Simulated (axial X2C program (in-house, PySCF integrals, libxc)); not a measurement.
Values are calculated unless marked as measured or tabulated.
**BkS: input and output of an open-shell CI run**

Program: an axial X2C code built on PySCF integrals.

Input and command:
```json
{"zs": [97, 16], "q": 0, "bas": ["dyall-v3z", "dyall-av3z"], "r0": 2.33, "metal": 0, "shells": [[3, [0, 1, 2, 3], 8], [0, [0], 1]], "fix": 0, "emax": 2.2, "nroots": 4}
```
```bash
python soci.py task.json out
```

Keys: zs atomic numbers; q charge; bas basis sets; r0 starting distance in Å; metal index of the metal atom; shells open shells as [l, |m| values, electrons]; fix electron count of the first shell held; emax energy window in eV; nroots roots for each Ω.

Output at R = 2.348 Å:

```
average of configuration f8 s1
basis functions 275  fitting functions 1266
iter      average energy  largest gradient
   1     -32528.968849252   5.43e+01
   2     -32529.592465918   4.40e+01
   3     -32530.692713158   3.27e+01
   4     -32531.072863027   2.70e+01
   5     -32531.419848506   1.61e+01
   6     -32531.540467716   2.07e+00
   7     -32531.544963015   5.10e-01
   8     -32531.546710555   1.31e-01
   9     -32531.546823600   1.13e-01
  10     -32531.546865990   6.66e-02
  11     -32531.546876862   2.23e-02
  12     -32531.546878836   1.70e-02
  13     -32531.546879581   2.25e-03
  14     -32531.546879721   2.02e-03
  15     -32531.546879749   1.24e-03
  16     -32531.546879756   4.29e-04
  17     -32531.546879757   8.62e-05
  18     -32531.546879757   8.44e-05
  19     -32531.546879757   2.03e-05
  20     -32531.546879757   1.69e-05
converged
CI levels
2*Omega        energy/Eh    cm-1   g(par)  dipole/D  leading shell counts
   13    -32531.86033794        0  19.602   -8.044  {'8 1': 1.0}
   11    -32531.85852656      398  16.315   -8.025  {'8 1': 1.0}
    9    -32531.85658204      824  13.028   -8.010  {'8 1': 1.0}
    7    -32531.85460913     1257   9.813   -7.996  {'8 1': 1.0}
    5    -32531.85274866     1666   6.741   -7.982  {'8 1': 1.0}
    3    -32531.85121969     2001   3.882   -7.969  {'8 1': 0.999}
    1    -32531.85032470     2198   1.258   -7.960  {'8 1': 0.999}
   11    -32531.84624055     3094  16.106   -8.045  {'8 1': 0.999}
    9    -32531.84375731     3639  12.943   -8.023  {'8 1': 0.998}
    7    -32531.84199625     4026   9.884   -8.002  {'8 1': 0.998}
    5    -32531.84079270     4290   6.883   -7.983  {'8 1': 0.998}
    3    -32531.84000714     4462   3.936   -7.975  {'8 1': 0.998}
    1    -32531.83956987     4558   1.233   -7.978  {'8 1': 0.999}
   11    -32531.83502576     5555  16.563   -8.022  {'8 1': 0.999}
    9    -32531.83493515     5575  12.730   -8.019  {'8 1': 0.999}
    7    -32531.83419871     5737   9.178   -8.013  {'8 1': 0.998}
    5    -32531.83321576     5953   5.806   -8.008  {'8 1': 0.999}
    1    -32531.83252557     6104   1.087   -7.991  {'8 1': 0.999}
    3    -32531.83252240     6105   3.017   -7.999  {'8 1': 0.999}
    9    -32531.82967830     6729  14.932   -7.970  {'8 1': 1.0}
    7    -32531.82959994     6746  11.562   -7.934  {'8 1': 0.998}
    1    -32531.82927379     6818   2.114   -7.971  {'8 1': 0.998}
    5    -32531.82915400     6844   8.125   -7.944  {'8 1': 0.999}
    3    -32531.82897897     6882   5.557   -7.968  {'8 1': 0.999}
```

Dipoles in the output refer to the first atom as origin.

Dynamic correlation is missing, so gaps between terms are too wide and other configurations may lie lower; the lowest level listed is that of this model, not necessarily the ground state. At most 4 roots were kept for each Ω > 0 (twice that for Ω = 0) within 2.2 eV of the lowest, so higher up levels can be missing between those listed; levels with Ω > 0 are doubly degenerate and listed once, Ω = 0 levels singly. Along the bond the averaged SCF switches between close solutions, so this one may not be the lowest.

Time and hardware: the run behind this (2 atoms in its input) took 2.6 s of wall time on one thread of AMD EPYC 9R45 (Zen 5). The host was shared with other jobs, which can slow a run.
